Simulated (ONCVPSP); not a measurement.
# How hard is this indium (In) ONCV potential?

```
Element                 : In
Generator               : ONCVPSP 4.0.1
Type                    : optimised norm-conserving Vanderbilt (ONCV)
Functional              : LDA (Perdew-Wang 92)
Relativity              : scalar-relativistic
Frozen core             : [Ar] 3d10
Valence charge          : 21
Reference configuration : 4s2 4p6 4d10 5s2 (charge +1)
Partial waves           : 4s+5s: rc 1.20 bohr, ncon 4, nbas 8, qcut 8.2 1/bohr, 2 projectors; 4p: rc 1.45 bohr, ncon 4, nbas 7, qcut 7.8 1/bohr, 2 projectors, debl 3.5 Ha; 4d: rc 1.35 bohr, ncon 4, nbas 8, qcut 11.1 1/bohr, 2 projectors, debl 2 Ha
Local potential         : polynomial inside 1.05 bohr (lpopt 5, dvloc0 0 Ha)
Core correction         : Teter function, fcfact 4.25, rcfact 1.6
```

Question: For each optimised wave give the share of its norm inside rc, the residual kinetic energy above qcut (Ha) and the cutoffs (Ha) for errors of 10, 1, 0.1 and 0.01 mHa per electron.

Answer:

```
         wave  norm inside rc  residual KE  10 mHa  1 mHa  0.1 mHa  0.01 mHa
           4s           0.886      6.0e-04    25.3   31.8    106.6     133.0
           5s           0.048      2.7e-04    21.4   29.7     46.4     119.9
           4p           0.932      2.5e-06    17.9   22.1     25.8      28.8
p projector 2           0.037      1.2e-05    13.2   18.1     22.0      33.6
           4d           0.697      4.4e-07    32.3   41.1     48.6      54.4
d projector 2           0.049      1.7e-07    25.9   36.1     44.8      51.9
```

The occupied waves need 41 Ha and 107 Ha for 1 and 0.1 mHa.

Time and hardware: the ONCVPSP run behind this took 4.6 s on one thread (processor not recorded).
